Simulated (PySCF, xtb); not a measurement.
CF3O2S, SMILES C(F)(F)([S](=O)=O)F, multiplicity 2.

Harmonic wavenumbers (cm⁻¹) from GFN2-xTB run with xtb at its own minimum, in rising order: 33, 113, 134, 202, 255, 356, 459, 461, 473, 601, 997, 1099, 1143, 1165, 1210.

Problem. What does PBE-D3(BJ)/def2-SVP (PySCF) give at its own minimum? (An estimate is asked for; the answer gives what the named calculation found.)

Solution. 33, 153, 183, 239, 304, 400, 446, 529, 533, 716, 997, 1051, 1177, 1242, 1252. Paired by order, the mean absolute difference is 45 cm⁻¹ and the zero-point energies are 12.4 and 13.2 kcal/mol.
